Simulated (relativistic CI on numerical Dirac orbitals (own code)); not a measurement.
Sensitivity of the levels of Rg⁷⁹⁺ to α and to the nuclear radius

Calculated at this level of theory: Dirac-Coulomb-Breit CI, KLI orbitals optimised for each configuration, derivatives by finite differences, unscaled Slater integrals, QED left out (own radial code, finite nucleus).

CI space (outside the closed core [Ar] 3d10): 4s2.4p2, 4s2.4p.4d, 4s.4p3, 4s2.4d2, 4s2.4p.4f, 4p4, 4s.4p2.4d, 4s2.4f2. Levels of other configurations are missing.

With x = (α/α₀)² − 1 an excitation energy changes as ω = ω₀ + qx; K = 2q/ω₀ is the relative enhancement. Terms are leading LS components, so labels can repeat. The field-shift factor is F = δν/δ⟨r²⟩ for the transition from the lowest level.

Lowest level 4s2.4p2 3P_0.

| Level | ω₀ (cm⁻¹) | q (cm⁻¹) | K | F (GHz/fm²) |
| --- | --- | --- | --- | --- |
| 4s2.4p2 3P_1 | 7240354 | 1.259e+07 | 3.48 | -23000 |
| 4s2.4p2 1D_2 | 7295930 | 1.257e+07 | 3.45 | -23000 |
| 4s.4p3 3P°_2 | 8973416 | 1.297e+07 | 2.89 | -104000 |
| 4s.4p3 1P°_1 | 9177737 | 1.292e+07 | 2.82 | -99000 |
| 4s2.4p.4d 3F°_2 | 9611079 | 1.28e+07 | 2.66 | -22700 |
| 4s2.4p.4d 3D°_1 | 9912585 | 1.28e+07 | 2.58 | -27800 |
| 4s2.4p.4d 3P°_2 | 11075699 | 1.421e+07 | 2.57 | -22700 |
| 4s2.4p.4d 3F°_3 | 11095480 | 1.422e+07 | 2.56 | -22200 |
| 4s.4p2.4d 3D_1 | 11346424 | 1.32e+07 | 2.33 | -104000 |
| 4s.4p2.4d 3D_2 | 11409649 | 1.321e+07 | 2.31 | -104000 |
| 4s.4p2.4d 3D_3 | 12770083 | 1.461e+07 | 2.29 | -103000 |
| 4s.4p2.4d 3D_2 | 12893735 | 1.461e+07 | 2.27 | -104000 |
| 4s2.4p.4f 3G_3 | 13532932 | 1.419e+07 | 2.1 | -21800 |
| 4s2.4p.4f 3F_2 | 13631742 | 1.427e+07 | 2.09 | -22400 |
| 4s2.4p.4f 3D_3 | 14016192 | 1.461e+07 | 2.09 | -22700 |
| 4s2.4p.4f 3G_4 | 14020243 | 1.462e+07 | 2.09 | -21600 |
| 4s2.4p2 3P_2 | 14591260 | 2.517e+07 | 3.45 | -46500 |
| 4s2.4p2 1S_0 | 14719693 | 2.52e+07 | 3.42 | -46600 |
| 4s.4p3 3D°_2 | 16129932 | 2.553e+07 | 3.17 | -126000 |
| 4s.4p3 3D°_3 | 16275649 | 2.554e+07 | 3.14 | -126000 |
| 4s.4p3 3P°_0 | 16349749 | 2.551e+07 | 3.12 | -123000 |
| 4s.4p3 3P°_1 | 16486404 | 2.553e+07 | 3.1 | -124000 |
| 4s.4p3 1D°_2 | 16488295 | 2.549e+07 | 3.09 | -120000 |

At this charge energies of transitions that change n are usually good to better than 1 %, and those within a shell (Δn = 0) to a few per cent.
